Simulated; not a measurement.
Os(C5H4Me)(CO)2Ph (C₁₄H₁₂O₂Os). Charge 0, multiplicity 1. Geometry PBE-D4/def2-SVP, basis def2-TZVP.

```csv
run,HOMO (eV),LUMO (eV)
A,-5.47,-1.60
B,-6.25,-0.82
C,-5.31,-1.77
D,-8.32,1.29
```

In the def2 sets Os takes a core potential; there is no spin–orbit coupling. Single mean-field runs in def2-TZVP are fitted with def2-universal-jkfit. No other spin state of charge 0 was run.

Task: The runs used PBE, PBE0, r2SCAN, ωB97X-V. Estimate which is which.

Result: A r2SCAN (0 % exact exchange); B PBE0 (25 % exact exchange); C PBE (0 % exact exchange); D ωB97X-V (range-separated). Exact exchange lowers occupied and raises empty levels; among semilocal functionals meta-GGAs tend to open the gap a little, and such runs are hard to tell apart. The gap grows from 3.54 eV (PBE) to 9.61 eV (ωB97X-V). The restricted singlet is unstable towards broken spin symmetry in Hartree–Fock (as tested in another run); at r2SCAN-D4/def2-TZVP, PBE0-D4/def2-TZVP, PBE-D4/def2-TZVP, ωB97X-V/def2-TZVP this wasn't settled.

Run times: 4 timed runs behind this (inputs of 29 atoms) took 14 to 16 s of wall time each, on one NVIDIA H100 GPU, with 2 threads of AMD EPYC 7R13. The hosts and some GPUs were shared with other jobs. The program was a development build.
